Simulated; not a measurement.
Reaction (formal exchange of groups at the Si–N bond): `C=C[Si](N)(N)O` + SiH₄ → `C=C[Si](N)(O)[SiH3]` + NH₃

Computed with an electronic-structure code on PBE0-D4/def2-TZVP structures; ΔE is electronic, products minus reactants. CBS: MP2 limit from def2 TZ/QZ plus the TZ coupled-cluster correction, frozen cores. This one scheme is used for every species. Functionals use def2-TZVPP. Each species was taken in one conformer, which may not be the lowest.

```csv
level,ΔE (kJ/mol)
r2SCAN,76.5
PBE0,68.0
```

What does CCSD(T)/CBS give? (Estimate.)

Computed: +78.6 kJ/mol. The listed levels differ from it by -2.1, -10.6 kJ/mol.

Largest T1 diagnostic among the species: 0.012.

In def2-TZVPP, CCSD(T) changes the Hartree–Fock value by −17.0 kJ/mol (the triples alone add −2.8 kJ/mol) and MP2 changes it by −12.3 kJ/mol. From PBE to PBE0 (25 % exact exchange), in def2-TZVPP and without D4, ΔE moves by +7.4 kJ/mol.

CCSD(T)/CBS has its own doubt, a few kJ/mol and more with outer-core shells, so smaller differences from it don't rank the levels.

Wall times of runs on species here: PBE0-D4/def2-TZVP relaxation (4 runs), 2 to 42 s each. They ran on 2 threads of AMD EPYC 7R13 (where recorded), plus one NVIDIA H100 GPU for 2 of the runs. Some shared hosts and GPUs; development build.
